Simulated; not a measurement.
One composition, many first guesses: [WH5]+. Multiplicity 1 throughout.

Calculation: PBE-D3(BJ)/def2-TZVP with def2 ECPs, restricted.

```tsv
	start	first stationary point	final structure	point group	ΔE (kcal/mol)
A	pentagonal planar	minimum	same bonds, five-coordinate with largest angles of 120° and 120°	C2v	0.0
B	trigonal bipyramidal	saddle of order 2 (C4v; five-coordinate with largest angles of 121° and 121°; against the end: sorted bond angles differing by up to 31°)	same bonds, five-coordinate with largest angles of 120° and 120°	C2v	0.0
C	square pyramidal	saddle of order 2 (C4v; five-coordinate with largest angles of 121° and 121°; against the end: sorted bond angles differing by up to 31°)	same bonds, five-coordinate with largest angles of 120° and 120°	C2v	0.0
```

A symmetric start tends to keep its symmetry and may stop on a saddle point; such points were followed down their imaginary modes. ΔE is the electronic energy of the final structure above the lowest one found. Bonds are judged by distance (1.2 times the sum of covalent radii, 1.32 for bridging hydrogen, 1.5 where pieces are held stiffly; atoms across a flat four-ring of two O, N, S or halogen bridges, and doubly bridged s-block atoms, are not joined). These are local relaxations, not a global search.
Spin–orbit coupling is left out, which matters for heavy atoms.
A: The run left the plane of its flat start without a push: numerical noise or an electronic solution of lower symmetry broke it.
